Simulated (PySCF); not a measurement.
Ranking problems on computed properties.

All species are isolated and taken at one optimised geometry, non-relativistic unless stated; the electronic structure was computed with PySCF and density fitting.

The conformers computed, where there is a choice (atom-mapped SMILES and torsion angles):
- `[CH2:1]=[CH:2][C@@:3]1([C:4](=[O:5])[F:6])[CH2:7][CH2:8][C@H:9]1[CH3:10]`: C1–C2–C3–C4 -95°, C2–C3–C4–O5 -100°
- `[CH2:1]=[C:2]=[CH:3][C@H:4]([CH2:5][F:6])[C:7](=[O:8])[CH2:9][CH3:10]`: C2–C3–C4–C5 -133°, C3–C4–C5–F6 68°, C3–C4–C7–O8 98°, C4–C7–C9–C10 165°
- `[CH3:1][P:2]([CH3:3])[CH2:4][P:5]([CH3:6])[CH:7]1[CH2:8][CH2:9]1`: C1–P2–C4–P5 -72°, P2–C4–P5–C6 -73°, C4–P5–C7–C8 -96°
- `[CH:1]#[C:2][C:3]([CH3:4])([CH3:5])[CH2:6][CH2:7][F:8]`: C2–C3–C6–C7 -59°, C3–C6–C7–F8 172°
- `[CH2:1]=[C:2]=[CH:3][C@@H:4]([CH2:5][CH3:6])[CH2:7][F:8]`: C2–C3–C4–C5 123°, C3–C4–C5–C6 -63°, C3–C4–C7–F8 -63°
- `[CH2:1]=[CH:2][CH2:3][C:4]1([CH2:5][F:6])[CH2:7][CH2:8]1`: C1–C2–C3–C4 -123°, C2–C3–C4–C5 65°, C3–C4–C5–F6 -179°
- `[CH3:1][CH:2]([CH3:3])[C:4]1=[C:5]([F:6])[C@@H:7]1[CH3:8]`: C1–C2–C4–C5 -3°

The conformers of `C=CCP(CC)CCP` and `C=C(C)C1=C[C@@H](F)COC1` aren't listed.

(1) Rank by dipole moment, lowest first (PBE0/pcSseg-1 at GFN2-xTB geometries).
A. `CCC(=O)[C@@H](CF)C=C=C`
B. `C=C[C@@]1(C(=O)F)CC[C@H]1C`
C. `CP(CP(C1CC1)C)C`
D. `C=C=C[C@@H](CC)CF`
E. `FCCC(C#C)(C)C`

(2) Give the two extremes of that set in atomic units.

(3) Rank by HOMO energy, highest first (PBE0/pcSseg-1 at GFN2-xTB geometries).
A. `C1(C(C)C)=C(F)[C@@H]1C`
B. `[C@H](C=C=C)(C(CC)=O)CF`
C. `C=CCP(CC)CCP`
D. `C=CCC1(CF)CC1`
E. `CP(C)CP(C)C1CC1`
F. `C=C=C[C@@H](CC)CF`
G. `C=C[C@@]1(C(=O)F)CC[C@H]1C`

(4) By how much do the two ends of that ranking differ?

(5) Rank by smallest rotational constant, lowest first (GFN2-xTB).
A. `C=C=C[C@H](CF)C(=O)CC`
B. `C#CC(C)(C)CCF`
C. `C(P(C)C)P(C1CC1)C`
D. `C=C[C@@]1(C(=O)F)CC[C@H]1C`
E. `C=C=C[C@@H](CC)CF`

(6) By how much do the two ends of that ranking differ?

(7) Rank by HOMO–LUMO gap, lowest first (PBE0/pcSseg-1 at GFN2-xTB geometries).
A. `C=CCC1(CF)CC1`
B. `C=CCP(CC)CCP`
C. `C#CC(C)(C)CCF`
D. `CC(C)C1=C(F)[C@@H]1C`
E. `C=C(C)C1=C[C@@H](F)COC1`
F. `C=C[C@@]1(C(=O)F)CC[C@H]1C`

Answers

(1) C (1.53 D), D (1.69 D), E (1.97 D), A (2.65 D), B (3.18 D).

(2) `CP(C)CP(C)C1CC1`: 0.60 au; `C=C[C@@]1(C(=O)F)CC[C@H]1C`: 1.25 au.

(3) E (-6.51 eV), C (-6.67 eV), A (-6.82 eV), B (-7.20 eV), F (-7.40 eV), D (-7.63 eV), G (-7.84 eV).

(4) By 1.33 eV, between `CP(C)CP(C)C1CC1` and `C=C[C@@]1(C(=O)F)CC[C@H]1C`.

(5) C (0.540 GHz), A (0.625 GHz), E (0.966 GHz), D (1.022 GHz), B (1.121 GHz).

(6) By 0.581 GHz, between `C#CC(C)(C)CCF` and `CP(C)CP(C)C1CC1`.

(7) E (5.83 eV), B (6.83 eV), F (6.99 eV), D (7.60 eV), A (7.89 eV), C (9.12 eV).

Timing: 9 timed runs behind this (PBE0/pcSseg-1 NMR shielding; inputs of 19 to 25 atoms) took 31 s to 2.9 min of wall time each (median 54 s), on one thread of various Arm Neoverse and Intel Xeon processors (where recorded). Some hosts were shared with other jobs.
